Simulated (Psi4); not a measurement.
Someone meant to run HF/STO-3G (Psi4) on pyridine (C₅H₅N), singlet, geometry from GFN2-xTB.

The Psi4 input:
```
memory 2 GB

molecule mol {
0 1
N     0.007430   -0.002028    1.398900
C    -0.007295    0.001991   -1.373523
C     0.005937    1.132265    0.720507
C     0.001699   -1.134350    0.717243
C    -0.005771   -1.191117   -0.668582
C    -0.001313    1.193051   -0.665149
H    -0.013036    0.003559   -2.454350
H     0.010801    2.033736    1.319804
H     0.003187   -2.037555    1.313942
H    -0.010260   -2.141227   -1.180422
H    -0.002246    2.144641   -1.174251

set {
  basis sto-3g
  reference rhf
}

energy('scf')
print_variables()
```

Output, abridged:

```
Traceback (most recent call last):
  File "psi4", line 375, in <module>

  File "<string>", line 15
SyntaxError: '{' was never closed

!--------------------------------!
!                                !
!  '{' was never closed          !
!                                !
!--------------------------------!
```

Problem. Why isn't this the intended calculation, and what should change?

Solution. The molecule block isn't closed. The program stops before any SCF cycle: `SyntaxError: '{' was never closed`. Mend: close it with }.
```diff
+}
```
The mended run converges to -243.63648 Eh.
